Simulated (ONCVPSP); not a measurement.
## LDA (Perdew-Wang 92) ONCV dataset for chromium (Cr), scalar-relativistic all-electron reference.

Input for ONCVPSP 4.0.1:

```
# ATOM AND REFERENCE CONFIGURATION
# atsym  z   nc   nv     iexc    psfile
  Cr 24.00    3    4  -001012      upf
#
#   n    l    f
    1    0    2.00
    2    0    2.00
    2    1    6.00
    3    0    2.00
    3    1    6.00
    3    2    5.00
    4    0    1.00
#
# PSEUDOPOTENTIAL AND OPTIMIZATION
# lmax
    2
#
#   l,   rc,      ep,       ncon, nbas, qcut
    0    1.75    0.00    4    8    6.00
    1    1.00    0.00    5    8    9.80
    2    1.65    0.00    4    9   10.40
#
# LOCAL POTENTIAL
# lloc, lpopt,  rc(5),   dvloc0
    4    5    0.70    0.00
#
# VANDERBILT-KLEINMAN-BYLANDER PROJECTORs
# l, nproj, debl
    0    2    3.10
    1    2    3.90
    2    1    1.60
#
# MODEL CORE CHARGE
# icmod, fcfact, rcfact
    4    0.60    0.00
#
# LOG DERIVATIVE ANALYSIS
# epsh1, epsh2, depsh
   -4.00    5.00    0.02
#
# OUTPUT GRID
# rlmax, drl
    6.00    0.01
#
# TEST CONFIGURATIONS
# ncnf
    4
# nvcnf
#   n    l    f
    4
    3    0    2.00
    3    1    6.00
    3    2    5.00
    4    0    0.00
#
    4
    3    0    2.00
    3    1    6.00
    3    2    4.00
    4    0    0.00
#
    4
    3    0    2.00
    3    1    6.00
    3    2    3.00
    4    0    0.00
#
    4
    3    0    2.00
    3    1    6.00
    3    2    4.00
    4    0    2.00
#
```

Command:

```bash
oncvpsp.x < Cr.dat > Cr.out
```

Resulting log (shortened: citation, most of the input echo, consistency checks and plot data are left out):

```
ONCVPSP  (Optimized Norm-Conservinng Vanderbilt PSeudopotential)
scalar-relativistic version 4.0.1

#   n    l    f        energy (Ha)
    1    0    2.00    -2.1559744E+02
    2    0    2.00    -2.4455340E+01
    2    1    6.00    -2.0590418E+01
    3    0    2.00    -2.7032797E+00
    3    1    6.00    -1.6665341E+00
    3    2    5.00    -1.1498418E-01
    4    0    1.00    -1.5403243E-01

Reference configufation results
  iterations    37
  all-electron total energy (Ha)   -1.04848122D+03

Begin loop to  construct optimized pseudo wave functions
and semi-local pseudopoentials for all angular momenta

Calculating optimized projector #   1

 for l=   0

    Fraction of norm inside rc  0.979214
    Optimizing pswf for qcut=   6.01 a_B^-1,  ecut=  18.07 Ha
    Residual kinetic energy error=  1.83D-06 Ha

    Energy error per electron        Cutoff
         Ha          eV             Ha
         0.01000     0.27211        7.69
         0.00100     0.02721       10.20
         0.00010     0.00272       12.20
         0.00001     0.00027       14.04

Calculating optimized projector #   2

 for l=   0

    Fraction of norm inside rc  0.068233
    Optimizing pswf for qcut=   6.01 a_B^-1,  ecut=  18.07 Ha
    Residual kinetic energy error=  1.42D-05 Ha

    Energy error per electron        Cutoff
         Ha          eV             Ha
         0.01000     0.27211        5.18
         0.00100     0.02721        7.57
         0.00010     0.00272        9.91
         0.00001     0.00027       20.22

   Wellstate for l =  1  n =  5
     eigenvalue =   2.2335
     asymptotic potential =   2.7335
     half-point radius =  2.9330

Calculating optimized projector #   1

 for l=   1

    Fraction of norm inside rc  0.591742
    Optimizing pswf for qcut=   9.79 a_B^-1,  ecut=  47.97 Ha
    Residual kinetic energy error=  8.48D-04 Ha

    Energy error per electron        Cutoff
         Ha          eV             Ha
         0.01000     0.27211       19.48
         0.00100     0.02721       46.40
         0.00010     0.00272      159.42
         0.00001     0.00027      195.86

Calculating optimized projector #   2

 for l=   1

    Fraction of norm inside rc  0.049923
    Optimizing pswf for qcut=   9.79 a_B^-1,  ecut=  47.97 Ha
    Residual kinetic energy error=  1.91D-04 Ha

    Energy error per electron        Cutoff
         Ha          eV             Ha
         0.01000     0.27211       17.33
         0.00100     0.02721       24.34
         0.00010     0.00272       53.79
         0.00001     0.00027      165.93

Calculating optimized projector #   1

 for l=   2

    Fraction of norm inside rc  0.673990
    Optimizing pswf for qcut=  10.41 a_B^-1,  ecut=  54.17 Ha
    Residual kinetic energy error=  3.58D-06 Ha

    Energy error per electron        Cutoff
         Ha          eV             Ha
         0.01000     0.27211       31.21
         0.00100     0.02721       37.96
         0.00010     0.00272       43.63
         0.00001     0.00027       48.89

Construct Vanderbilt / Kleinmman-Bylander projectors

B matrix Hermiticity error, ll=   0
   1   2    1.8267E-04

  Orthonormal projector coefficients  1.5030E+01  1.3567E+00

B matrix Hermiticity error, ll=   1
   1   2   -4.3283E-04

  Orthonormal projector coefficients  1.2553E+01  2.1632E+00

Model core correction analysis
  based on d2Exc/dn_idn_j

d2excae - all-electron derivatives

   -3.943667D-02   -3.654254D-02   -2.351178D-02   -2.092034D-03
   -3.654274D-02   -3.475459D-02   -2.329372D-02   -2.653279D-03
   -2.351221D-02   -2.329399D-02   -2.081119D-02   -1.005378D-02
   -2.092025D-03   -2.653137D-03   -1.004850D-02   -3.067533D-02

d2excps - pseudofunction derivatives with no core correction

   -5.097287D-02   -3.990128D-02   -2.458276D-02   -2.935947D-03
   -3.990226D-02   -3.806623D-02   -2.597244D-02   -2.819705D-03
   -2.458331D-02   -2.597276D-02   -2.256933D-02   -1.001509D-02
   -2.936253D-03   -2.819574D-03   -1.000981D-02   -3.072935D-02

rms 2nd derivative error    3.426379E-03

rmatch, rhocmatch    0.4709   26.1433

Coarse scan for minimum error
  matrix elements: rms 2nd-derivative errors (mHa)
  column index : amplitude prefactor to rhocmatch
  row index : scale prefactor to rmatch

         1.500  2.000  2.500  3.000  3.500  4.000  4.500  5.000  5.500  6.000

  1.0    2.423  2.243  2.094  1.967  1.857  1.760  1.675  1.599  1.530  1.468
  1.1    2.216  2.000  1.823  1.674  1.547  1.437  1.343  1.262  1.192  1.132
  1.2    1.995  1.743  1.540  1.373  1.237  1.126  1.039  0.973  0.926  0.897
  1.3    1.764  1.478  1.255  1.086  0.965  0.888  0.852  0.851  0.878  0.925
  1.4    1.524  1.214  0.996  0.867  0.823  0.849  0.923  1.024  1.138  1.257
  1.5    1.285  0.977  0.825  0.823  0.927  1.083  1.256  1.432  1.605  1.772
  1.6    1.062  0.823  0.841  1.021  1.257  1.503  1.742  1.970  2.185  2.388
  1.7    0.889  0.835  1.071  1.391  1.716  2.025  2.314  2.584  2.836  3.072
  1.8    0.825  1.036  1.440  1.856  2.247  2.609  2.943  3.252  3.538  3.805
  1.9    0.915  1.364  1.885  2.377  2.827  3.237  3.612  3.957  4.277  4.573

Nelder-Mead iteration
 converged in  18 steps
amplitude prefactor, scale prefactor
    2.2618    1.5874

Optimized Teter model core charge

d2excps - pseudofunction derivatives with core correction

   -4.020064D-02   -3.533495D-02   -2.283974D-02   -2.286521D-03
   -3.533496D-02   -3.529415D-02   -2.473324D-02   -2.567848D-03
   -2.283993D-02   -2.473346D-02   -2.196994D-02   -9.925046D-03
   -2.286510D-03   -2.567699D-03   -9.919757D-03   -3.068943D-02

rms 2nd derivative error    8.025732E-04

Pseudoatom total energy  -86.620258

Diagnostic tests using Vanderbilt-Kleinman-Bylander pseudopotentials
  1 or more projectors used as specified by nproj input data

   l    rcore       rmatch      e in        delta e   norm test  slope test

   0   1.7560230   1.8093397  -2.7032797   0.0000020   1.0001451   1.0001265
   0   1.7560230   1.8093397  -0.1540324   0.0000013   1.0000189   1.0000147

   1   1.0007371   1.0311217  -1.6665341  -0.0000299   1.0001325   1.0001797
   1   1.0007371   1.0311217   2.2334659   0.0000184   1.0004398   1.0004398

   2   1.6540567   1.7042775  -0.1149842  -0.0000004   1.0000006   1.0000030

 Testing for bound ghosts
   n   l    E NL Schr. Eq   E Basis Diag.   E Cutoff

   1   0       -2.703278       -2.703276     85.90
   2   0       -0.154031       -0.101243     85.90

   2   1       -1.666564       -1.662549    301.54

   3   2       -0.114985       -0.108582    125.85

 Testing for highly-localized positive-energy ghosts
       l    <radius>/rc     E Basis Diag.   E Cutoff

       0        0.756153        4.809045     85.90  WARNING - GHOST(+)

Test configuration 0

   n   l     f        eae           eps        diff
   1   0  2.0000 -215.59744222
   2   0  2.0000  -24.45533960
   2   1  6.0000  -20.59041832
   3   0  2.0000   -2.70327965   -2.70327762    2.04D-06
   3   1  6.0000   -1.66653405   -1.66656391   -2.99D-05
   3   2  5.0000   -0.11498418   -0.11498460   -4.23D-07
   4   0  1.0000   -0.15403243   -0.15403113    1.30D-06

    Total energies and differences
      AE_ref= -1.04848122D+03  AE_tst= -1.04848122D+03  dif=  0.00D+00
      PS_ref= -8.66202576D+01  PS_tst= -8.66202576D+01  dif= -9.95D-14
      PSP excitation error=  9.95D-14

Test configuration 1

   n   l     f        eae           eps        diff
   1   0  2.0000 -215.85898812
   2   0  2.0000  -24.70715512
   2   1  6.0000  -20.84311715
   3   0  2.0000   -2.96327971   -2.96342799   -1.48D-04
   3   1  6.0000   -1.92781864   -1.92771027    1.08D-04
   3   2  5.0000   -0.37339174   -0.37351499   -1.23D-04

    Total energies and differences
      AE_ref= -1.04848122D+03  AE_tst= -1.04821909D+03  dif=  2.62D-01
      PS_ref= -8.66202576D+01  PS_tst= -8.63581895D+01  dif=  2.62D-01
      PSP excitation error=  7.07D-05

Test configuration 2

   n   l     f        eae           eps        diff
   1   0  2.0000 -216.38447979
   2   0  2.0000  -25.24789720
   2   1  6.0000  -21.38224049
   3   0  2.0000   -3.48344412   -3.48576244   -2.32D-03
   3   1  6.0000   -2.44173179   -2.44296971   -1.24D-03
   3   2  4.0000   -0.85052338   -0.85058346   -6.01D-05

    Total energies and differences
      AE_ref= -1.04848122D+03  AE_tst= -1.04761848D+03  dif=  8.63D-01
      PS_ref= -8.66202576D+01  PS_tst= -8.57573213D+01  dif=  8.63D-01
      PSP excitation error= -1.92D-04

Test configuration 3

psatom: WARNING lschvkbb convergence error n,l,iter=   3   2   3
ea(ii),et,emin,emax -1.149846E-01 -1.264831E-01 -1.264831E-01 -1.264831E-01
run_config: WARNING for fully non-local PS atom, stg. 1
 WARNING no output for configuration 4

Test configuration 4

   n   l     f        eae           eps        diff
   1   0  2.0000 -215.74088519
   2   0  2.0000  -24.62027986
   2   1  6.0000  -20.75323141
   3   0  2.0000   -2.84900358   -2.84908389   -8.03D-05
   3   1  6.0000   -1.80717414   -1.80747968   -3.06D-04
   3   2  4.0000   -0.22868578   -0.22793368    7.52D-04
   4   0  2.0000   -0.18641575   -0.18660107   -1.85D-04

    Total energies and differences
      AE_ref= -1.04848122D+03  AE_tst= -1.04848308D+03  dif= -1.86D-03
      PS_ref= -8.66202576D+01  PS_tst= -8.66224657D+01  dif= -2.21D-03
      PSP excitation error=  3.52D-04
```

The run took about 7.4 s on one core of a shared server CPU.
